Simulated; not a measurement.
Ionisation ladder of curium, from Cm LXXXIX to Cm XCVI. Each ion is in the ground configuration listed by NIST, and IE = E(next ion) - E(this ion), with E = 0 for the bare nucleus. All-electron calculation, scalar-relativistic Kohn-Sham, BLYP, spin-polarised, spherical densities, finite nucleus; open shells are filled with parallel spins first (spin-orbit coupling, left out, can overturn this in heavy ions); Fermi nuclear charge, rms radius 5.8153 fm. Program: a radial shooting solver on a logarithmic mesh with Libxc functionals.

species    configuration  E (hartree)  IE, Delta-SCF (eV)  IE, NIST (eV)    kind  error (eV)
Cm LXXXIX   [He] 2s2 2p4  -17842.6560               29881          28700  theory     +1180.9
Cm XC       [He] 2s2 2p3  -16744.5536               30480          29100  theory     +1380.2
Cm XCI      [He] 2s2 2p2  -15624.4275               30945          34600  theory     -3654.5
Cm XCII     [He] 2s2 2p1  -14487.2026               31402          35200  theory     -3798.3
Cm XCIII        [He] 2s2  -13333.2131               36123          36000  theory      +122.6
Cm XCIV         [He] 2s1  -12005.7321               36608          36493  theory      +115.3
Cm XCV              [He]  -10660.4033              144011         143311  theory      +700.5
Cm XCVI              1s1   -5368.0786              146073         145740  theory      +332.8

Reference values: NIST Atomic Spectra Database (exp. = measured, semi-emp. = semi-empirical, theory = theoretical value adopted there). Errors are taken from the NIST values before rounding. The ionisation energy per charge of the ion left behind rises most, in proportion, at Cm XCV ([He]), from 389.45 to 1515.9 eV. Open shells are spherical and high-spin; term and fine-structure splittings are not resolved. Spin-orbit splitting is averaged out at the scalar-relativistic level.

Time and hardware: 8 timed runs behind this needed 0.04 to 0.09 s of wall time each (median 0.08 s), on one thread (processor not recorded).
